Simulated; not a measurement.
Geometry optimisation, DFT r2SCAN, scalar-relativistic, plane waves, PAW.

input.yaml

```yaml
crystal:
  lattice:
    - [7.133492, 0.0, 0.0]
    - [0.0, 7.133492, 0.0]
    - [0.0, 0.0, 7.133492]
  atoms:
    - { symbol: O, position: [0.4051628, -0.0086036, 0.194998] }
    - { symbol: H, position: [0.4952137, 0.0863228, 0.1587317] }
    - { symbol: H, position: [0.2874454, 0.0587084, 0.2018643] }
    - { symbol: O, position: [0.4444128, 0.4220186, 0.7768151] }
    - { symbol: H, position: [0.4608895, 0.5286305, 0.6943661] }
    - { symbol: H, position: [0.4410722, 0.31557, 0.6925954] }
    - { symbol: O, position: [0.7093934, 0.7827484, 0.1944558] }
    - { symbol: H, position: [0.8350864, 0.8040702, 0.1477431] }
    - { symbol: H, position: [0.7235431, 0.7859296, 0.3294562] }
    - { symbol: O, position: [0.9049936, 1.0062696, 0.7745974] }
    - { symbol: H, position: [0.8956385, 0.8747075, 0.806836] }
    - { symbol: H, position: [0.9347457, 1.0669152, 0.8923783] }
    - { symbol: O, position: [0.0113423, 0.3490923, 0.2612975] }
    - { symbol: H, position: [-0.056195, 0.4318556, 0.345109] }
    - { symbol: H, position: [0.0522873, 0.2474406, 0.3414589] }
    - { symbol: O, position: [0.4109439, 0.0426455, 0.6471068] }
    - { symbol: H, position: [0.3724563, 0.0944237, 0.5276365] }
    - { symbol: H, position: [0.4145718, -0.0913059, 0.6252143] }
    - { symbol: O, position: [0.4692469, 0.706711, 0.9753368] }
    - { symbol: H, position: [0.3595554, 0.6282445, 0.9596459] }
    - { symbol: H, position: [0.566118, 0.6202088, 1.0149449] }
    - { symbol: O, position: [0.1263263, 0.8301028, 0.5830829] }
    - { symbol: H, position: [0.1295308, 0.6943641, 0.582706] }
    - { symbol: H, position: [0.0773408, 0.862143, 0.4605705] }
    - { symbol: O, position: [0.6537411, 0.2855639, 0.018603] }
    - { symbol: H, position: [0.5559366, 0.3483875, 0.0887664] }
    - { symbol: H, position: [0.7684675, 0.3252946, 0.0793875] }
    - { symbol: O, position: [0.9871394, 0.4898013, 0.7887832] }
    - { symbol: H, position: [0.9379604, 0.6005848, 0.727596] }
    - { symbol: H, position: [1.0370467, 0.4153633, 0.6867848] }
    - { symbol: O, position: [0.4158523, 0.5023411, 0.4118227] }
    - { symbol: C, position: [0.5916466, 0.4391926, 0.4426361] }
    - { symbol: O, position: [0.631918, 0.2805047, 0.4882798] }
    - { symbol: H, position: [0.3326226, 0.395252, 0.4338833] }
    - { symbol: H, position: [0.6917166, 0.5535854, 0.4199549] }
basis:
  ecutwfc: 500.0
kpoints:
  mp_grid: { grid: [1, 1, 1] }
hamiltonian:
  xc: r2scan
scf:
  occupations: { method: fermi_dirac, width: 0.02 }
  lower_state_search: "off"
relax:
  f_tol: 0.3
  max_steps: 15
  adjacent_minimum: "off"
```

Launched with:

```bash
$ dft run input.yaml --threads 1 --pin off --max-ram 3072MiB --backend cpu --events-out ev --progress --plain --runs-dir out
```

Where does it end, and by what steps?

It did not converge within its limit. Limits of this set-up: coarse k mesh. After 14 steps the energy has fallen by 6.784 eV; H11 moved furthest, 1.77 Å.

```
step  energy less start (eV)  largest force component (eV/Å)  accepted
   0                  0.0000                           1.623       yes
   1                 -1.4434                           2.321       yes
   2                 -2.3761                           2.729       yes
   3                 -3.3467                           2.206       yes
   4                 -4.0845                           1.809       yes
   5                 -4.5931                           1.464       yes
   6                 -5.0536                           1.126       yes
   7                 -5.4264                           1.848       yes
   8                 -5.7092                           1.659       yes
   9                 -5.9785                           1.219       yes
  10                 -6.1758                           0.994       yes
  11                 -6.3656                           1.009       yes
  12                 -6.5174                           0.670       yes
  13                 -6.6631                           0.520       yes
  14                 -6.7839                           0.657       yes
```

```xyz
35
Lattice="7.1335 0.0000 0.0000 0.0000 7.1335 0.0000 0.0000 0.0000 7.1335" Properties=species:S:1:pos:R:3
O 3.381 0.262 1.860
H 3.959 0.931 1.446
H 2.931 -0.157 1.109
O 2.491 2.467 5.950
H 2.800 3.182 5.385
H 2.435 1.679 5.350
O 5.217 5.280 0.824
H 6.075 5.075 0.393
H 5.294 6.162 1.217
O 6.615 7.582 5.001
H 7.471 7.609 5.438
H 5.993 8.012 5.640
O 0.493 2.088 2.935
H -0.085 2.862 2.978
H 0.125 1.488 3.617
O 2.281 0.166 4.522
H 2.777 0.226 3.684
H 2.712 -0.500 5.087
O 2.887 5.583 6.619
H 2.247 4.916 6.904
H 3.745 5.352 7.047
O 0.444 4.917 3.846
H 1.306 4.703 3.453
H 0.479 5.870 4.015
O 5.008 1.765 -0.071
H 4.176 2.071 -0.484
H 5.614 2.523 -0.139
O 7.132 3.838 6.439
H 7.139 4.174 5.522
H 7.889 3.224 6.434
O 2.748 3.537 2.569
C 3.985 3.385 3.062
O 4.388 2.402 3.633
H 2.176 2.738 2.733
H 4.609 4.252 2.782
```

Time of the run: 4.8 min on 1 thread of Intel(R) Xeon(R) Platinum 8488C (Sapphire Rapids), on a shared host, peak memory 1.1 GiB.
